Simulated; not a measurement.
Geometry (Å), basis def2-TZVPD:
```xyz
3

Na     0.00000     0.00000    -0.91722
O      0.00000     0.00000     1.01503
H      0.00000     0.00000     1.96921
```

Output of a run of the program:

```
WARN dft: RAYON_NUM_THREADS=1 ignored (pool sized by the plan → 1); use --threads N
Functional definition: B2PLYP
integrals: 0.04 GiB planned
640 factors; integrals over basis functions are off by at most 1.3e-3 eV
mean field: 0.27 GiB planned
mean field evaluation 1: about -6459.0044 eV, gradient 5.0e1 eV
mean field evaluation 2: about -6459.0296 eV, gradient 4.9e1 eV
mean field evaluation 4: about -6466.4832 eV, gradient 2.0e0 eV
mean field evaluation 8: about -6466.5067 eV, gradient 3.9e-2 eV
mean field evaluation 16: about -6466.5067 eV, gradient 1.8e-5 eV
mean field -6466.50673189 eV, -237.6397392414 hartree, gradient 4.2e-6 eV, S^2 0.753608; 0 other end points of the search recorded, 0 dependent functions left out
6 core orbitals not correlated
reference -6466.50682858 eV, -237.6397427944 hartree; 4, 3 occupied and 74, 75 virtual orbitals, 640 factors
second order -6.23479893 eV of doubles, -0.00000000 eV of singles
Total energy: -6468.19022429 eV, -237.7016064457 hartree
```

Q: Write an input that produces this run.

A: This is not unique; one that fits is 
Input:
```yaml
crystal:
  periodic: [false, false, false]
  atoms:
    - {symbol: Na, position_ang: [-0.00000000, -0.00000000, -0.91722285]}
    - {symbol: O, position_ang: [0.00000000, 0.00000000, 1.01503037]}
    - {symbol: H, position_ang: [0.00000000, 0.00000000, 1.96920848]}
basis:
  gaussian:
    orbitals: def2-TZVPD
hamiltonian:
  xc: {name: B2PLYP}
total_charge: 1
magnetization: {spin_polarized: true, initial_magnetization: 1}
correlation: {electrons: outside_noble_gas}
```
